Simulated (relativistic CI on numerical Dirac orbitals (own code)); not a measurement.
**Energy levels of Ra²²⁺**

These numbers are calculated, not measured: Dirac-Coulomb-Breit CI, KLI orbitals optimised for each configuration, a model potential for QED, unscaled Slater integrals (own radial code, finite nucleus).

CI space (outside the closed core [Kr] 4d10): 4f14.5s2.5p4, 4f14.5s.5p5, 4f14.5s2.5p3.5d, 4f14.5p6, 4f14.5s.5p4.5d, 4f14.5s2.5p3.5f, 4f13.5s2.5p5, 4f14.5s.5p4.5f, 4f14.5s2.5p3.5g, 4f14.5p5.5d, 4f14.5s2.5p3.6s. Double excitations out of closed p, d and f shells are left out; levels of such configurations are missing from the list, as are those of other unlisted configurations, and high levels can miss mixing partners.

The lowest level is 4f14.5s2.5p4 3P_2, with 70 % of that term; Hund's rules for 4f14.5s2.5p4 give 3P with J = 2, in agreement.

| No. | Configuration | Term | J | E (eV) | % | Next component (%) | jj configuration (%) |
| --- | --- | --- | --- | --- | --- | --- | --- |
| 1 | 4f14.5s2.5p4 | 3P | 2 | 0.000 | 70 | 30 1D | 5p3/2^2 (99) |
| 2 | 4f14.5s2.5p4 | 1S | 0 | 5.738 | 61 | 38 3P | 5p3/2^2 (99) |
| 3 | 4f14.5s2.5p4 | 3P | 1 | 47.057 | 99 | 1 4f14.5s.5p4.5d 3P | 5p1/2 5p3/2^3 (99) |
| 4 | 4f14.5s2.5p4 | 1D | 2 | 49.710 | 70 | 30 3P | 5p1/2 5p3/2^3 (99) |
| 5 | 5p3(2D°).5d | 3F° | 2 | 89.111 | 30 | 30 3D° | 5p3/2 5d3/2 (97) |
| 6 | 5p3(4S°).5d | 5D° | 1 | 90.525 | 27 | 27 3P° | 5p3/2 5d3/2 (93) |
| 7 | 5p3(2P°).5d | 3P° | 0 | 90.894 | 58 | 31 5D° | 5p3/2 5d3/2 (99) |
| 8 | 5p3(2P°).5d | 3F° | 3 | 91.135 | 29 | 21 3D° | 5p3/2 5d3/2 (92) |
| 9 | 4f14.5s.5p5 | 3P° | 2 | 97.649 | 28 | 26 4f14.5s2.5p3.5d 3P° | 5p3/2 5d5/2 (70) |
| 10 | 5p3(2P°).5d | 3F° | 4 | 98.300 | 48 | 30 5D° | 5p3/2 5d5/2 (99) |
| 11 | 4f14.5s2.5p4 | 3P | 0 | 99.167 | 61 | 38 1S | 5p3/2^4 (99) |
| 12 | 5p3(2P°).5d | 3D° | 3 | 106.940 | 33 | 20 1F° | 5p3/2 5d5/2 (87) |
| 13 | 5p3(2D°).5d | 3P° | 1 | 107.946 | 31 | 26 3D° | 5p3/2 5d5/2 (81) |
| 14 | 4f14.5s.5p5 | 3P° | 2 | 110.372 | 63 | 16 4f14.5s2.5p3.5d 3D° | 5s 5p3/2^3 (63) |
| 15 | 4f14.5s.5p5 | 1P° | 1 | 116.091 | 35 | 32 3P° | 5s 5p3/2^3 (66) |
| 16 | 5p3(2D°).5d | 3D° | 1 | 134.152 | 48 | 37 5D° | 5p1/2 5p3/2^2 5d3/2 (95) |
| 17 | 5p3(2D°).5d | 3F° | 2 | 134.159 | 44 | 29 5D° | 5p1/2 5p3/2^2 5d3/2 (97) |
| 18 | 5p3(4S°).5d | 5D° | 0 | 134.194 | 48 | 28 1S° | 5p1/2 5p3/2^2 5d3/2 (93) |
| 19 | 5p3(2D°).5d | 3F° | 3 | 136.159 | 38 | 27 3G° | 5p1/2 5p3/2^2 5d3/2 (93) |
| 20 | 5p3(2D°).5d | 3G° | 4 | 138.764 | 54 | 29 1G° | 5p1/2 5p3/2^2 5d3/2 (97) |
| 21 | 5p3(2P°).5d | 3F° | 2 | 141.627 | 62 | 25 1D° | 5p1/2 5p3/2^2 5d3/2 (94) |
| 22 | 5p3(2D°).5d | 3D° | 3 | 142.531 | 60 | 27 5D° | 5p1/2 5p3/2^2 5d5/2 (97) |
| 23 | 5p3(4S°).5d | 5D° | 4 | 142.711 | 51 | 19 1G° | 5p1/2 5p3/2^2 5d5/2 (98) |
| 24 | 5p3(2D°).5d | 1S° | 0 | 144.727 | 38 | 33 3P° | 5p1/2 5p3/2^2 5d5/2 (71) |
| 25 | 5p3(4S°).5d | 3D° | 1 | 144.831 | 37 | 29 1P° | 5p1/2 5p3/2^2 5d5/2 (82) |
| 26 | 5p3(2D°).5d | 3F° | 4 | 146.194 | 70 | 29 1G° | 5p1/2 5p3/2^2 5d5/2 (98) |
| 27 | 5p3(2D°).5d | 3G° | 5 | 146.857 | 100 |  | 5p1/2 5p3/2^2 5d5/2 (100) |
| 28 | 5p3(4S°).5d | 3D° | 3 | 147.788 | 52 | 21 3F° | 5p1/2 5p3/2^2 5d3/2 (88) |
| 29 | 5p3(2D°).5d | 3P° | 2 | 147.901 | 40 | 20 1D° | 5p1/2 5p3/2^2 5d3/2 (84) |
| 30 | 5p3(2D°).5d | 3S° | 1 | 148.078 | 46 | 31 3P° | 5p1/2 5p3/2^2 5d3/2 (84) |
| 31 | 5p3(2P°).5d | 3D° | 2 | 151.693 | 46 | 37 3P° | 5p1/2 5p3/2^2 5d5/2 (99) |
| 32 | 5p3(2P°).5d | 1P° | 1 | 152.375 | 36 | 36 3D° | 5p1/2 5p3/2^2 5d3/2 (74) |
| 33 | 5p3(2P°).5d | 3F° | 3 | 153.382 | 35 | 35 1F° | 5p1/2 5p3/2^2 5d5/2 (99) |
| 34 | 5p3(4S°).5d | 3D° | 2 | 156.457 | 45 | 24 3F° | 5p1/2 5p3/2^2 5d5/2 (87) |
| 35 | 5p3(4S°).5d | 3D° | 1 | 158.057 | 31 | 29 1P° | 5p1/2 5p3/2^2 5d5/2 (68) |
| 36 | 5p3(2D°).5d | 1F° | 3 | 159.330 | 48 | 17 3F° | 5p1/2 5p3/2^2 5d5/2 (83) |
| 37 | 4f14.5s.5p5 | 3P° | 0 | 160.308 | 58 | 17 4f14.5s2.5p3.5d 3P° | 5s 5p1/2 5p3/2^4 (58) |
| 38 | 5p3(2D°).5d | 1D° | 2 | 161.829 | 39 | 35 3P° | 5p1/2 5p3/2^2 5d5/2 (89) |
| 39 | 4f14.5s.5p5 | 1P° | 1 | 166.874 | 33 | 31 3P° | 5s 5p1/2 5p3/2^4 (62) |
| 40 | 4f13.5s2.5p5 | 3F | 4 | 177.101 | 76 | 17 1G | 4f7/2^7 5p3/2^3 (99) |
| 41 | 4f13.5s2.5p5 | 1F | 3 | 177.464 | 48 | 36 3D | 4f7/2^7 5p3/2^3 (99) |
| 42 | 4f13.5s2.5p5 | 3G | 5 | 178.380 | 100 |  | 4f7/2^7 5p3/2^3 (100) |
| 43 | 4f13.5s2.5p5 | 1D | 2 | 180.519 | 57 | 36 3D | 4f7/2^7 5p3/2^3 (100) |
| 44 | 4f13.5s2.5p5 | 3F | 3 | 184.912 | 54 | 21 1F | 4f5/2^5 4f7/2^8 5p3/2^3 (99) |
| 45 | 4f13.5s2.5p5 | 3F | 2 | 186.228 | 53 | 40 3D | 4f5/2^5 4f7/2^8 5p3/2^3 (99) |

Energies count from the lowest computed level; ° marks odd parity. Percentages are summed over parent terms; the parents shown are those of the largest component, closed shells are left out there. Filled j subshells are mostly left out of the jj labels.

The mean weight of the leading LS term, summed over parents, in these 45 levels is 51 %, and that of the leading jj configuration (from the same eigenvectors) 90 %, so jj coupling describes them better and the LS labels are nominal.

At this charge energies of transitions that change n are usually good to better than 1 %, and those within a shell (Δn = 0) to a few per cent.

LS names give the leading component of a level, which can be under half, so a name can repeat, a term be missing and a line seem to break the LS rules.

Timing: the calculation behind this needed 1.1 s on one thread of Arm Neoverse V1. The host was shared with other jobs, which can slow a run.
